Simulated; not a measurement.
Reactions of CH7OPSi (`C[SiH2]OP`).

Program: an electronic-structure code. Geometries: PBE0-D4/def2-TZVP. ΔE: electronic, gas phase. CBS: MP2 limit from def2 TZ/QZ plus the TZ coupled-cluster correction, frozen cores. This one scheme is used for every species. Elements past krypton have def2 core potentials. For Y outer-core shells are correlated without core-valence functions, which leaves a few kJ/mol of doubt a bond. Scalar relativity is left out up to krypton. Each species was taken in one conformer, which may not be the lowest.

```csv
reaction,CCSD/CBS(def2) (eV),MP2/CBS(def2) (eV)
`C[SiH2]OP` + `C[CH2][Zn][CH3]` → `[CH3][Zn][PH2]` + `CCO[SiH2]C`,-0.18,-0.10
`C[SiH2]OP` + `F[SiH]([SiH3])[SiH3]` → `C[SiH2][SiH](F)[SiH3]` + `[SiH3]OP`,0.11,0.10
`C[SiH2]OP` + CH₃NH₂ → `CNP` + `C[SiH2]O`,0.14,0.10
`C[SiH2]OP` + `N[SiH2]F` → `F[SiH2]NP` + `C[SiH2]O`,0.13,0.11
`C[SiH2]OP` + `N[SiH3]` → `[SiH3]NP` + `C[SiH2]O`,0.06,0.03
`C[SiH2]OP` + `CCC(=O)CC(C)=O` → `[SiH3]OP` + `CC(=O)CC(=O)C(C)C`,0.50,0.49
`C[SiH2]OP` + `CNC` → `CN(C)P` + `C[SiH2]O`,0.07,-0.01
`C[SiH2]OP` + `OC(O)[SiH3]` → `C[SiH2]C(O)O` + `[SiH3]OP`,0.06,0.06
`C[SiH2]OP` + `N=CS` → `C/N=C/S` + `[SiH3]OP`,0.75,0.77
`C[SiH2]OP` + `[OH][Y]([OH])[OH]` → `C[O][Y]([OH])[OH]` + `[SiH3]OP`,1.09,1.17
```

Question: Give the CCSD(T)/CBS values in the same order. (Best estimate.)

Answer: the program gave: -0.18, 0.11, 0.13, 0.12, 0.05, 0.49, 0.04, 0.06, 0.75, 1.10 eV.

Largest T1 diagnostic: 0.014, for `[CH3][Zn][PH2]`.

Wall-clock times of runs on species here: PBE0-D4/def2-TZVP vibrational analysis (17 runs), 15 s to 2.6 min each. They ran on 2 to 4 threads of various AMD EPYC, Arm Neoverse and Intel Xeon processors (where recorded), plus one NVIDIA H100 GPU for one of the runs. Some shared hosts and GPUs; development build.
